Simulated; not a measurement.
Energy difference 2 R1 → P1, each structure at its B3LYP-D3(BJ)/def2-TZVP stationary point, reached from a drawn start (curvature not checked).
P1, H4O2 (SMILES O.O) (charge 0, multiplicity 1):
```xyz
6

O      0.926    -0.113    -0.823
H      1.108     0.761    -1.186
H      0.599    -0.639    -1.561
H     -0.458     0.028     0.516
O     -1.226     0.147     1.098
H     -0.949    -0.184     1.957
```
R1, H2O (SMILES O) (charge 0, multiplicity 1):
```xyz
3

O      0.00000     0.00000     0.38961
H      0.00000     0.76499    -0.19486
H      0.00000    -0.76499    -0.19486
```

P less R. No zero-point or thermal terms. One arrangement of each flexible species, with no search for the lowest. No counterpoise correction.

Cores are frozen in the correlated methods.

Programs: an electronic-structure code with Gaussian orbitals. All values are computed, each at the level named.

Total energies in hartree:

| structure | PBE/def2-TZVPPD | B3LYP/def2-TZVPPD | CCSD(T)/aug-cc-pVTZ |
|---|---|---|---|
| P1 | -152.775201 | -152.946129 | -152.692888 |
| R1 | -76.383563 | -76.469448 | -76.342293 |

Problem. Work out the reaction energy at each level in kcal/mol (1 hartree = 627.50947 kcal/mol), and say how far PBE/def2-TZVPPD lies from CCSD(T)/aug-cc-pVTZ.

Solution. 
- PBE/def2-TZVPPD: (-152.775201) − 2 × (-76.383563) = -0.008075 hartree = -5.07 kcal/mol
- B3LYP/def2-TZVPPD: (-152.946129) − 2 × (-76.469448) = -0.007233 hartree = -4.54 kcal/mol
- CCSD(T)/aug-cc-pVTZ: (-152.692888) − 2 × (-76.342293) = -0.008302 hartree = -5.21 kcal/mol
PBE/def2-TZVPPD less CCSD(T)/aug-cc-pVTZ: 0.14 kcal/mol. CCSD(T)/aug-cc-pVTZ is the level counted from, the highest shown, and no exact or measured value.
